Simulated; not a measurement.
BrSi, charge +1, singlet, geometry from GFN2-xTB (a state made from the parent by changing its charge). Base run: BLYP/6-31G.

Here is a job for the program.
Input:
```yaml
crystal:
  periodic: [false, false, false]
  atoms:
    - {symbol: Si, position_ang: [-0.00000000, -0.00000000, -1.52906762]}
    - {symbol: Br, position_ang: [0.00000000, 0.00000000, 0.61162705]}
basis:
  gaussian:
    orbitals: 6-31G
hamiltonian:
  xc: blyp
total_charge: 1
```

Each row names what was changed in the base input (with any setting that the change needs).

```csv
change,ΔE vs base (eV)
base,0.00
symmetry_tolerance_ang = 0.01,0.00
occupation = up:A1:13 B1:6 B2:5 down:A1:13 B1:6 B2:5,164.83
occupation = up:A1:13 A2:1 B1:4 B2:6 down:A1:13 A2:1 B1:4 B2:6,15.14
occupation = up:A1:13 A2:2 B1:5 B2:4 down:A1:13 A2:2 B1:5 B2:4,229.73
occupation = up:A1:12 A2:2 B1:5 B2:5 down:A1:12 A2:2 B1:5 B2:5,230.89
occupation = up:A1:13 A2:1 B1:5 B2:5 down:A1:13 A2:1 B1:5 B2:5,0.00
```
